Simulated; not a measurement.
Species: Bk I. Configuration: [Rn] 5f9 7s1 6d1 (not the ground configuration). Calculated with a radial shooting solver on a logarithmic mesh with Libxc functionals: scalar-relativistic Kohn-Sham, BLYP, spin-polarised, spherical densities, finite nucleus; open shells are filled with parallel spins first (spin-orbit coupling, left out, can overturn this in heavy ions); Fermi nuclear charge, rms radius 5.82 fm (estimated from 0.836 A^(1/3) + 0.57 fm).

X-ray form factor f0, the Fourier transform of the density (f0(0) = 97):

sin(theta)/lambda (1/angstrom),f0 (electrons)
0.05,95.412
0.1,91.705
0.15,87.160
0.2,82.345
0.25,77.557
0.3,73.001
0.4,64.977
0.5,58.401
0.6,52.943
0.8,44.309
1,37.805
1.25,31.566
1.5,26.548
2,19.190

Timing: the calculation behind this took 0.5 s of wall time on one thread (processor not recorded).
